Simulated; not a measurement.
Reactions of `SCC1CO1`.

Program: an electronic-structure code. Geometries: PBE0-D4/def2-TZVP. ΔE: electronic, gas phase. CCSD(T)/CBS adds triple-zeta CCSD(T) − MP2 to the extrapolated MP2 energy (def2 sets, frozen cores). This one scheme is used for every species. DFT in def2-TZVPP. B3LYP here is the variant with VWN-RPA as its local correlation; programs differ in this. No spin–orbit coupling; open shells (•) take unrestricted orbitals. Elements past krypton have def2 core potentials. For I outer-core shells are correlated without core-valence functions, which leaves a few kJ/mol of doubt a bond. Each species was taken in one conformer, which may not be the lowest.

| reaction | B3LYP-D4 (eV) | CCSD/CBS(def2) (eV) | ωB97M-V (eV) | CCSD(T)/CBS(def2) (eV) |
| --- | --- | --- | --- | --- |
| `SCC1CO1` + HCl → `ClCC1CO1` + H₂S | 0.11 | 0.13 | 0.12 | 0.14 |
| `SCC1CO1` → `[CH2]C1CO1`• + `[SH]`• | 3.11 | 3.23 | 3.36 | 3.37 |
| `SCC1CO1` + H₂S → `SC1CO1` + CH₃SH | 0.22 | 0.28 | 0.25 | 0.27 |
| `SCC1CO1` + CH₄ → `CCC1CO1` + H₂S | 0.01 | -0.05 | -0.02 | -0.02 |
| `SCC1CO1` + HI → `IC1CO1` + CH₃SH | 0.21 | 0.26 | 0.28 | 0.23 |
| `SCC1CO1` + `OBCl` → `SCOBCl` + `C1CO1` | 0.63 | 0.72 | 0.69 | 0.73 |
| `SCC1CO1` + `O=CO` → `O=COCS` + `C1CO1` | 0.60 | 0.65 | 0.63 | 0.66 |

Largest T1 diagnostic: 0.016, for `O=CO`.

Wall-clock times of runs on species here (2 to 13 atoms): PBE0-D4/def2-TZVPP single point (17 runs), 0.2 to 4 s each; PBE0-D4/def2-TZVP vibrational analysis (16 runs), 1.5 s to 3 min each. They ran on 2 to 4 threads of various AMD EPYC, Arm Neoverse and Intel Xeon processors (where recorded). Some hosts were shared, so the times are rough. The program was a development build.
